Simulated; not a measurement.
Harmonic frequencies (cm⁻¹) at PBE0-D4/def2-TZVP from the program: 91, 137, 161, 173, 213, 228, 413, 455, 469, 754, 940, 3872.

Each molecule was computed in one conformer, which needn't be the lowest.

(1) Which molecule is it?
A. `[F][Ge]([Cl])([Cl])[I]`
B. `[F][GeH]([SH])[Cl]`
C. `[Cl][GeH2][SeH]`
D. `[OH][Ge]([Cl])([Cl])[Cl]`

Answers

(1) D.

Wall-clock times of runs on species here: PBE0-D4/def2-TZVP vibrational analysis (4 runs), 40 s to 2.8 min each. They ran on 2 to 4 threads of AMD EPYC 7R13 or Arm Neoverse V1 (where recorded), plus one NVIDIA H100 GPU for one of the runs. Some shared hosts and GPUs; development build.
